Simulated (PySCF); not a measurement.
# Calculated properties of NbCpOF2 (`[O]=[Nb+]1234([F])([F])<-[cH]5[cH]->1[cH]->2[cH-]->3[cH]->45`)

NbCpOF2, C5H5F2NbO (singlet state).
Bonds: Nb1–C2, Nb1–C3, Nb1–C4, Nb1–C5, Nb1–C6, Nb1–O12, Nb1–F13, Nb1–F14, C2–C3, C2–C6, C3–C4, C4–C5, C5–C6. Hydrogens: H7 on C2; H8 on C3; H9 on C4; H10 on C5; H11 on C6.

**PBE0-D3(BJ)/def2-SVP geometry optimisation, gas phase, def2 core potentials past Kr (PySCF)**

```yaml
Rotational_constants_A_B_C: 1.899, 1.247, 1.191 GHz
```

CAM-B3LYP/def2-SVPD ground state, ΔSCF and vertical TDDFT (core frozen in the response) (PySCF):

```yaml
Dipole_moment: 4.26 D
HOMO_energy: -9.04 eV
LUMO_energy: -0.95 eV
HOMO–LUMO_gap: 8.09 eV
Lowest_singlet_excitation: 4.53 eV (273 nm, f = 0.015)
Strongest_line_among_the_10_lowest_singlet_transitions: S5 at 5.68 eV (218 nm, f = 0.027)
Lowest_triplet_excitation_Tamm–Dancoff: 4.17 eV
Static_isotropic_polarisability: 88.4 au
Vertical_ionisation_energy: 9.73 eV
Vertical_electron_affinity: 0.45 eV
```

KT2/pcSseg-1 (def2-TZVP on Nb) ground state and GIAO shieldings (PySCF):

```yaml
13C_chemical_shifts_computed_TMS_as_zero_by_class: 109.9 (C2/C3/C4/C5/C6) ppm
1H_chemical_shifts_computed_TMS_as_zero_by_class: 6.43 (H7/H8/H9/H10/H11) ppm
```

Monoisotopic mass (most abundant isotopes): 211.9372 u.

No computed singlet falls in the visible range (750 to 380 nm, 1.65 to 3.26 eV); S1 lies 1.27 eV above its blue end. The largest Löwdin shares of the HOMO are 0.24 on C2, 0.17 on O12, 0.16 on C5 and 0.14 on C4. The ΔSCF ionisation energy exceeds −ε(HOMO) by 0.69 eV with CAM-B3LYP. From the two ΔSCF values, the fundamental gap I − A is 9.28 eV and the Mulliken electronegativity (I + A)/2 is 5.09 eV. The vertical singlet–triplet gap S1 − T1 is 0.36 eV (TDDFT singlet less Tamm–Dancoff triplet; S1: HOMO→LUMO, weight 0.96; T1: HOMO→LUMO, weight 0.95).

Geometry: PBE0-D3(BJ)/def2-SVP; no solvent or vibrations. Atoms past krypton carry effective core potentials; spin–orbit coupling is left out. Atoms bound to Nb lack the heavy atom's spin–orbit term in their shielding, so their NMR values are less reliable. NMR classes are plain means over equivalent atoms (diastereotopic ones count apart unless rotation or inversion swaps them), as if these changed places fast; in this geometry the members of some classes differ.

For the NMR shielding job (KT2/pcSseg-1 (def2-TZVP on Nb)), on one thread, Intel Xeon at 2.50 GHz (x86_64), shared host with 64 logical CPUs at a one-minute load of 48, this took 2.4 min of wall time and 1.1 GiB of memory at its peak.
